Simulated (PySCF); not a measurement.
**Adding and removing an electron: LiAt**

RHF-MP2; basis Li aug-cc-pVDZ, At aug-cc-pVDZ-PP with ECP60; scalar-relativistic core potentials; PySCF 2.14. Neutral (RHF): singlet (closed shell), Re = 2.512 Å, ωe = 447 cm⁻¹, De = 3.40 eV.

LiAt⁻ (UHF): doublet (σ ↑), Re = 2.683 Å, ωe = 322 cm⁻¹. The energies at the minima are -269.00925 hartree for LiAt and -269.03711 for LiAt⁻.

Work out the adiabatic electron affinity, without and with harmonic zero-point energies (1 hartree = 27.2114 eV, 1 eV = 8065.5 cm⁻¹), and the change of the bond length.

At MP2: 0.02786 hartree = 0.758 eV between the minima; the zero-point term (447.0 − 322.0)/2 cm⁻¹ = +0.008 eV makes it 0.766 eV. Re changes by +17.1 pm against the neutral. The electron enters a σ orbital, and the longer bond of the ion fits an antibonding orbital, or a change in how ionic the bond is.

Correlated steps freeze 4 core orbitals. Correlated levels converge slowly with the basis: in double zeta they bind strong bonds too weakly, by up to about 1 eV, and carry superposition errors of some tenths. These are scalar-relativistic numbers at best; spin–orbit coupling would shift them, the dissociation energy most. Where the molecule has an RHF reference, its open-shell atoms are computed with UHF. States were picked by a PBE0 search and need not be the measured ground states.

Neutral and ion stand on different kinds of reference determinant, which adds to the error of the difference.
